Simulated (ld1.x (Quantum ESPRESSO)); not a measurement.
# PBEsol TM dataset for Gd (Z = 64), scalar-relativistic all-electron reference.

Input for ld1.x (Quantum ESPRESSO) 7.5:

```
&input
   title='Gd', zed=64., rel=1, dft='PBESOL', iswitch=3,
   config='[Xe] 4f7 5d1 6s2 6p0',
   nld=4, rlderiv=3.30, eminld=-6.0, emaxld=5.0, deld=0.02
 /
 &inputp
   pseudotype=2, tm=.true., lloc=-2, rcloc=1.00,
   nlcc=.false.,
   file_pseudopw='Gd.UPF', file_wfcaegen='ae.wfc', file_wfcncgen='nc.wfc', file_beta='beta', file_chi='chi'
 /
4
5S  1  0   2.00   0.00  2.15  2.15  0.0
5P  2  1   6.00   0.00  2.40  2.40  0.0
5D  3  2   1.00   0.00  3.05  3.05  0.0
4F  4  3   7.00   0.00  0.80  0.80  0.0
 &test
   configts(1)='4f7 5s2 5p6 5d1 6s2 6p0'
 /
```

Command:

```bash
ld1.x < Gd.in > Gd.out
```

Resulting log (shortened: banner, matrices, multipoles, cross overlaps and the repeated all-electron block are left out):

```
[... start of the log left out ...]

      Wfc   5P  rcut= 2.378  Using Troullier-Martins method

      Wfc   5D  rcut= 3.053  Using Troullier-Martins method

      Wfc   4F  rcut= 0.791  Using Troullier-Martins method

       Warning: n=2, l=0 expected 1 nodes, found 2
       Setting wfc to zero for this iteration
       (This warning will only be printed once per wavefunction)

     ------------------- End of pseudopotential generation -------------------

     Computing logarithmic derivative in   3.31145

       Warning: n=1, l=0 expected 0 nodes, found 1
       Setting wfc to zero for this iteration
       (This warning will only be printed once per wavefunction)

       Warning: n=2, l=1 expected 0 nodes, found 1
       Setting wfc to zero for this iteration
       (This warning will only be printed once per wavefunction)

       Warning: n=4, l=3 expected 0 nodes, found 1
       Setting wfc to zero for this iteration
       (This warning will only be printed once per wavefunction)

     [... 2 repeated lines left out ...]
       (This warning will only be printed once per wavefunction)

 %%%%%%%%%%%%%%%%%%%%%%%%%%%%%%%%%%%%%%%%%%%%%%%%%%%%%%%%%%%%%%%%%%%%%%%%%%%%%%
     Error in routine run_pseudo (1):
     Errors in PS-KS equation
 %%%%%%%%%%%%%%%%%%%%%%%%%%%%%%%%%%%%%%%%%%%%%%%%%%%%%%%%%%%%%%%%%%%%%%%%%%%%%%

     stopping ...
```

The run stopped because the pseudo-atom solver did not find the valence states with the expected number of nodes, which is the usual sign of a ghost state.

The run took about 0.88 s on one core of a shared server CPU.
